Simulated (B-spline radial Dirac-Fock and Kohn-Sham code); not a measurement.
Calculated with a radial B-spline solver, using one-electron (LDA, Dirac) transition rates at Dirac-Fock energies. Free neutral atoms.

Task: Order these holes by natural width, smallest first.
A. Mg L2 (2p1/2)
B. Hg L3 (2p3/2)
C. Hg K (1s)
D. Be K (1s)
E. Rf L2 (2p1/2)

Result: A (0.000166 eV), D (0.0307 eV), B (5.73 eV), E (13.5 eV), C (53.1 eV).
